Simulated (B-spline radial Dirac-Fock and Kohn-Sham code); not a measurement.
**The N6-O45O45 Auger spectrum of Po⁺**

System: the Po⁺ ion, configuration [Xe] 4f14 5d10 6s2 6p3.

Input file task.json (cfg lists n, l and occupation; rrms is the nuclear radius in fm):

```json
{"items": [{
  "Z": 84,
  "q": 1,
  "cfg": [[1, 0, 2], [2, 0, 2], [2, 1, 6], [3, 0, 2], [3, 1, 6], [3, 2, 10], [4, 0, 2], [4, 1, 6], [4, 2, 10], [4, 3, 14], [5, 0, 2], [5, 1, 6], [5, 2, 10], [6, 0, 2], [6, 1, 3]],
  "A": 209,
  "rrms": 5.5628,
  "do": ["binding", "quiet", "double"]
}]}
```

Run with: `python xray_run.py task.json out`

Calculated with a radial atomic solver, using relaxed Dirac-Fock hole states (ΔSCF) with Breit and QED corrections and a finite nucleus. The two-hole levels come from diagonalising the Coulomb interaction among the jj configurations; intensities are independent-particle Coulomb rates. Kinetic energies are from the vacuum level. Correlation and solid-state effects are left out. Open outer shells are spectators and are not coupled to the holes.

```
kinetic energy (eV)  J  leading jj holes (weight)  leading LS term (weight)  intensity (%)
              79.98  0                O4O4 (0.88)                ¹S0 (0.74)           19.7
              84.46  2                O4O4 (0.92)                ¹D2 (0.46)           26.1
              86.30  4                O4O5 (0.96)                ¹G4 (0.94)           21.2
              86.75  1                O4O5 (1.00)                ³P1 (1.00)           11.1
              87.56  2                O4O5 (0.90)                ³P2 (0.52)           11.9
              88.13  0                O5O5 (0.88)                ³P0 (0.74)            0.0
              88.98  3                O4O5 (1.00)                ³F3 (1.00)            8.1
              90.72  2                O5O5 (0.97)                ¹D2 (0.50)            0.8
              92.21  4                O5O5 (0.96)                ³F4 (0.94)            1.2
```

The strongest line, by its leading LS label ¹D2, lies at 84.46 eV. The mean weight of the leading component is 0.94 in jj and 0.76 in LS coupling, so jj labels describe these levels better.
